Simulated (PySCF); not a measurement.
The numbers are results of TPSSh-D3(BJ)/def2-TZVP // PBE0-D3(BJ)/def2-SVP (PySCF), not measurements. Isolated molecules, 0 K electronic values unless said otherwise. Delta-SCF ions had no search for a lower state. Excitations are Tamm–Dancoff values on a coarser integration grid. The basis has no diffuse functions, so Rydberg states are missing or too high.

Reference species: [Al(Cl)3(CH3CN)] (neutral, multiplicity 1).

| Item | Value |
|---|---|
| S1 excitation (TDA) | 5.06 eV |
| vertical ionisation energy (Delta-SCF) | 9.81 eV |

Changed species: [Al(Cl)3(N(CH3)3)] (adduct with N(CH3)3; the reference has adduct with CH3CN).

Question: What does the change do to the S1 excitation (TDA) and vertical ionisation energy (Delta-SCF)?

Answer: the S1 excitation (TDA) rises by 2.36 eV, to 7.42 eV; the vertical ionisation energy (Delta-SCF) goes up by 0.21 eV, to 10.02 eV.
